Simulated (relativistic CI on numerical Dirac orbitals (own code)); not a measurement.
## Energy levels of Bk9+

Computed by Dirac-Coulomb-Breit CI, KLI orbitals optimised for each configuration, model QED (radiative potential, 1s self-energy scaled to tabulated hydrogen-like ionisation energies), unscaled Slater integrals (own radial code, finite nucleus).

Configuration list (outside the closed core [Xe] 4f14 5d10 6s2): 5f6.6p2, 5f7.7s. The list is cut by size and lacks configurations that can hold low levels.

```csv
No.,Configuration,Term,J,E (cm⁻¹),%,Next component (%),Lifetime (s),jj configuration (%)
41,5f6.6p2,5I,8,60725.7,17,14 5K,5.24e-02,5f5/2^4 5f7/2^2 6p1/2^2 (47)
42,5f6.6p2,5H,3,60832.1,17,14 5G,7.02e-03,5f5/2^3 5f7/2^3 6p1/2^2 (47)
43,5f6.6p2,5G,2,61160.9,15,10 3F,1.51e-02,5f5/2^4 5f7/2^2 6p1/2^2 (54)
44,5f6.6p2,5H,5,62247.8,19,13 5I,9.42e-03,5f5/2^3 5f7/2^3 6p1/2^2 (67)
45,5f6.6p2,3O,10,62380.2,23,16 5Q,1.70e-02,5f5/2^3 5f7/2^3 6p1/2^2 (71)
46,5f6.6p2,5D,3,63710.3,11,10 5F,1.30e-02,5f5/2^4 5f7/2^2 6p1/2^2 (47)
47,5f6.6p2,5H,4,64109.7,14,10 7I,7.49e-03,5f5/2^3 5f7/2^3 6p1/2^2 (43)
48,5f6.6p2,5G,6,64579.8,15,10 3K,4.06e-03,5f5/2^3 5f7/2^3 6p1/2^2 (61)
49,5f6.6p2,5H,6,65063.5,13,10 5G,5.55e-03,5f5/2^4 5f7/2^2 6p1/2^2 (46)
50,5f6.6p2,5F,5,65275.6,15,9 5G,4.91e-03,5f5/2^3 5f7/2^3 6p1/2^2 (48)
51,5f6.6p2,5D,1,65662.6,33,18 3P,3.54e-03,5f5/2^3 5f7/2^3 6p1/2^2 (64)
52,5f6.6p2,3N,9,67059.2,22,14 5O,1.43e-02,5f5/2^3 5f7/2^3 6p1/2^2 (43)
53,5f6.6p2,5P,1,67305.6,21,19 7D,3.55e-03,5f5/2^3 5f7/2^3 6p1/2^2 (76)
54,5f6.6p2,5I,7,67486.4,17,15 5K,1.85e-02,5f5/2^3 5f7/2^3 6p1/2^2 (72)
55,5f6.6p2,3M,8,67581.3,21,14 5N,8.56e-03,5f5/2^3 5f7/2^3 6p1/2^2 (68)
56,5f6.6p2,3I,5,68468.1,12,11 5G,8.81e-03,5f5/2^3 5f7/2^3 6p1/2^2 (68)
57,5f6.6p2,5D,4,69048.8,22,12 3F,8.85e-03,5f5/2^3 5f7/2^3 6p1/2^2 (44)
58,5f6.6p2,5H,3,69686.5,16,12 3G,4.29e-03,5f5/2^3 5f7/2^3 6p1/2^2 (44)
59,5f6.6p2,3O,11,69705.3,23,17 3N,2.56e-02,5f5/2^3 5f7/2^3 6p1/2^2 (96)
60,5f6.6p2,5K,9,70417.2,26,15 7I,9.49e-03,5f5/2^3 5f7/2^3 6p1/2^2 (84)
61,5f6.6p2,5H,7,70447.1,18,15 3I,8.67e-03,5f5/2^3 5f7/2^3 6p1/2^2 (45)
62,5f6.6p2,5G,4,71236.6,13,10 5F,8.52e-03,5f5/2^3 5f7/2^3 6p1/2^2 (41)
63,5f6.6p2,3O,12,72325.1,32,17 5N,4.25e+00,5f5/2^3 5f7/2^3 6p1/2^2 (93)
64,5f6.6p2,3H,4,72525.5,22,21 5I,4.35e-03,5f5/2^3 5f7/2^3 6p1/2^2 (39)
65,5f6.6p2,5G,2,72572.9,13,12 5D,2.78e-03,5f5/2^3 5f7/2^3 6p1/2^2 (40)
66,5f6.6p2,5D,0,73192.0,41,32 7F,2.02e-03,5f5/2^2 5f7/2^4 6p1/2^2 (48)
67,5f6.6p2,3K,7,73470.8,16,12 3I,6.03e-03,5f5/2^3 5f7/2^3 6p1/2^2 (57)
68,5f6.6p2,3I,5,73516.4,14,13 5K,3.15e-03,5f5/2^3 5f7/2^3 6p1/2^2 (40)
69,5f6.6p2,3K,6,73588.8,21,13 5L,8.08e-03,5f5/2^3 5f7/2^3 6p1/2^2 (54)
70,5f6.6p2,5H,3,73838.8,19,19 5G,6.19e-03,5f5/2^3 5f7/2^3 6p1/2^2 (80)
71,5f6.6p2,3M,8,74545.2,26,18 5N,9.55e-03,5f5/2^3 5f7/2^3 6p1/2^2 (74)
72,5f6.6p2,3K,6,74957.1,18,11 3I,7.46e-03,5f5/2^3 5f7/2^3 6p1/2^2 (70)
73,5f6.6p2,5D,2,75252.9,14,14 7F,4.15e-03,5f5/2^3 5f7/2^3 6p1/2^2 (52)
74,5f6.6p2,3H,5,75282.7,13,13 5H,7.34e-03,5f5/2^3 5f7/2^3 6p1/2^2 (59)
75,5f6.6p2,3H,4,75315.7,19,15 5I,3.58e-03,5f5/2^3 5f7/2^3 6p1/2^2 (50)
76,5f6.6p2,3F,3,75914.9,13,11 3D,3.08e-03,5f5/2^3 5f7/2^3 6p1/2^2 (35)
77,5f6.6p2,3N,10,76464.1,23,18 3M,3.65e-02,5f5/2^3 5f7/2^3 6p1/2^2 (91)
78,5f6.6p2,3H,4,76670.9,17,11 5I,3.07e-03,5f5/2^3 5f7/2^3 6p1/2^2 (37)
79,5f6.6p2,3L,7,77003.6,15,12 3K,1.08e-02,5f5/2^3 5f7/2^3 6p1/2^2 (52)
80,5f6.6p2,3K,8,78058.5,19,16 5I,8.24e-03,5f5/2^3 5f7/2^3 6p1/2^2 (49)
81,5f6.6p2,3H,6,78063.5,15,15 3I,6.06e-03,5f5/2^3 5f7/2^3 6p1/2^2 (46)
82,5f6.6p2,3F,2,78114.6,18,16 5G,4.15e-03,5f5/2^3 5f7/2^3 6p1/2^2 (38)
83,5f6.6p2,3G,5,78435.3,19,14 5F,9.36e-03,5f5/2^4 5f7/2^2 6p1/2^2 (43)
84,5f6.6p2,5P,3,78581.9,14,11 3D,6.64e-03,5f5/2^3 5f7/2^3 6p1/2^2 (59)
85,5f6.6p2,3M,9,78827.6,24,14 5M,2.04e-02,5f5/2^3 5f7/2^3 6p1/2^2 (69)
```

Energies count from the lowest computed level; lifetimes are radiative, by E1, M1, E2, M2 decay to levels of this space only. Filled j subshells are mostly left out of the jj labels.

The mean weight of the leading LS term, summed over parents, in these 45 levels is 19 %, and that of the leading jj configuration (from the same eigenvectors) 57 %, so jj coupling describes them better and the LS labels are nominal.

At this charge energies of transitions that change n are usually good to better than 1 %, and those within a shell (Δn = 0) to a few per cent. Terms inside the open d or f shell come out 10 to 20 % too wide with unscaled integrals. Levels and lines within the n = 5 or 6 shells can be off by up to 10 % or somewhat more, and those that change n by about 2 %, since core polarisation is missing.

LS names give the leading component of a level, which can be under half, so a name can repeat, a term be missing and a line seem to break the LS rules.

Time and hardware: the calculation behind this took 11 s (wall time) on one thread (processor not recorded).
